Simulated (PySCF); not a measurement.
# Tb(Cp)H2 at several levels of theory

Computed with PySCF 2.14.0 (density fitting, no spin-orbit coupling) at the geometry relaxed with PBE0:

```xyz
13
Tb(Cp)H2 (singlet in the valence; each metal's 4f electrons, 8 of them, lie in its core potential, out of spins and levels)
Tb   -0.0026    0.2050   -0.6861
C     1.1676    0.3388    1.7070
C     0.0672    1.2297    1.7843
C    -1.1234    0.4617    1.7195
C    -0.7600   -0.8990    1.5919
C     0.6580   -0.9742    1.5828
H     2.2232    0.6111    1.7378
H     0.1263    2.3112    1.9249
H    -2.1433    0.8459    1.7660
H    -1.4509   -1.7392    1.5224
H     1.2547   -1.8834    1.5047
H     1.7117   -0.5047   -1.5078
H    -1.7009   -0.5381   -1.5149
```

| level | basis | state | HOMO (eV) | gap (eV) | charge on Tb1 (e) | population of f-type functions on Tb1 (polarisation alone where 4f lies in the core) | dipole about the centre of mass (D) | largest force component (eV/Å) |
| --- | --- | --- | --- | --- | --- | --- | --- | --- |
| PBE0 | Tb lcecp-1-SVP with ECP54, C def2-SVP, H def2-SVP | singlet | -6.37 | 4.61 | 0.72 | 0.03 | 3.86 | 0.02 |
| TPSS | the same | singlet | -5.37 | 3.06 | 0.73 | 0.03 | 3.86 | 0.38 |
| PBE0 | Tb lcecp-1-TZVP with ECP54, C def2-TZVP, H def2-TZVP | singlet | -6.37 | 4.63 | 0.93 | 0.03 | 3.86 | 0.33 |

In the lcecp rows the 4f levels are missing from HOMO and gap, and the state counts the valence alone.

Charges are Mulliken's, which hang on the basis. The relaxation used the grid (50, 194), these runs (75, 302) or, all-electron (x2c bases, spin-free X2C Hamiltonian), (99, 590).

Q: What does r2SCAN with Tb lcecp-1-SVP with ECP54, C def2-SVP, H def2-SVP give here?

A: state singlet, HOMO (eV) -5.47, gap (eV) 3.30, charge on Tb1 (e) 0.72, population of f-type functions on Tb1 (polarisation alone where 4f lies in the core) 0.03, dipole about the centre of mass (D) 3.86, largest force component (eV/Å) 0.20. Time: 21 s on 4 threads of Intel(R) Xeon(R) Processor @ 2.70GHz, on a shared host, from an already converged density.

In the first row's basis the gap widens with exact exchange: 3.1 to 3.3 eV for TPSS, r2SCAN (none); 4.6 eV for PBE0 (a fixed share).

No frequency check is given that shows the relaxed geometry to be a minimum, and it was reached by following one of several unstable modes of a saddle point. An lcecp potential fixes the number of 4f electrons, so in runs with it no electron can move into or out of that shell.
